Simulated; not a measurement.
Results of a calculation; reference values are marked as such.
Fr LXXV, configuration [Ne] 3s2 3p1.

Code: a radial shooting solver on a logarithmic mesh with Libxc functionals. Model: scalar-relativistic Kohn-Sham, PBE, spin-polarised, spherical densities, finite nucleus; open shells are filled with parallel spins first (spin-orbit coupling, left out, can overturn this in heavy ions); Fermi nuclear charge, rms radius 5.6951 fm.

Energy parts (hartree):
| part | energy |
|---|---|
| total | -17029.1440 |
| kinetic | 20466.0316 |
| electron-nucleus | -38565.1429 |
| Hartree | 1255.3022 |
| exchange-correlation | -185.3349 |

Orbitals (lengths in bohr, moments of r in powers of bohr; <r^-3> diverges for s and p1/2; r(max) is where P^2 peaks):
\begin{tabular}{lrrrrr}
orbital & occ. & eigenvalue (hartree) & <r^4> & <r^-3> & r(max) \\ \hline
1s up & 1 & -3978.280 & 2.616e-07 & - & 0.008953 \\
1s down & 1 & -3978.099 & 2.616e-07 & - & 0.008953 \\
2s up & 1 & -924.4084 & 0.00003478 & - & 0.05222 \\
2s down & 1 & -924.2656 & 0.00003475 & - & 0.05222 \\
2p up & 3 & -820.7617 & 0.00002944 & 38650 & 0.04388 \\
2p down & 3 & -820.5673 & 0.00002941 & 38640 & 0.04389 \\
3s up & 1 & -376.5196 & 0.0009361 & - & 0.1412 \\
3s down & 1 & -375.8142 & 0.0009377 & - & 0.1412 \\
3p up & 1 & -346.4259 & 0.0009841 & 11130 & 0.1406 \\
3p down & 0 & -345.7309 & 0.0009862 & 11130 & 0.1405 \\
\end{tabular}

The highest occupied level is 3p up at -9426.7 eV. The density falls to 0.001 e/bohr^3 at r = 0.45 bohr. For comparison, the ionisation energy in NIST's Atomic Spectra Database is 10070 eV (theoretical). In exact Kohn-Sham theory the highest level is minus the ionisation energy, but local and semilocal functionals leave it too shallow, through self-interaction and a potential that decays too fast; potentials with the right tail come closer. Spin moment in Bohr magnetons: 1. The spin density at the nucleus is -113.6 e/bohr^3 (1s -132.9, 2s 2.8, 3s 16.5).

Cost: the run behind this took 0.11 s on one thread (processor not recorded).
